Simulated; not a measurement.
BCl2Et (C₂H₅BCl₂), relaxed as a singlet with RKS r2SCAN-D4/def2-SVP, starting from the GFN2-xTB geometry. Force threshold 0.02 eV/Å.

Start:

```xyz
10

B     0.736    1.189   -0.154
Cl    2.444    1.021   -0.075
Cl    0.087    2.443   -1.130
C    -0.217    0.166    0.606
C    -0.476   -1.089   -0.252
H    -1.182    0.619    0.839
H     0.227   -0.160    1.548
H    -1.125   -1.777    0.283
H    -0.955   -0.817   -1.189
H     0.459   -1.596   -0.476
```

```csv
step,energy (eV),largest force component (eV/Å),SCF passes
1,-27866.5726,1.502,27
2,-27866.6352,0.776,29
3 (rejected),-27866.6261,0.714,29
4,-27866.6547,0.199,31
5,-27866.6568,0.079,30
6,-27866.6569,0.077,30
7,-27866.6573,0.003,31
```

Force components are those of the run's own axes.

End:

Cartesian coordinates in Å:
```
B 0.713 1.166 -0.133
Cl 2.465 0.985 -0.070
Cl 0.055 2.437 -1.161
C -0.222 0.170 0.623
C -0.469 -1.076 -0.254
H -1.186 0.651 0.859
H 0.243 -0.140 1.574
H -1.124 -1.796 0.259
H -0.951 -0.805 -1.207
H 0.476 -1.591 -0.490
```

By distances, no bond broke or formed. The bond that changes most is B1–Cl3, from 1.72 to 1.76 Å (atoms count from 1).

No frequencies were taken in this run, so the end may be a saddle point.

Hardware: 4 threads of Intel Xeon on a shared host. Wall time 37 s.
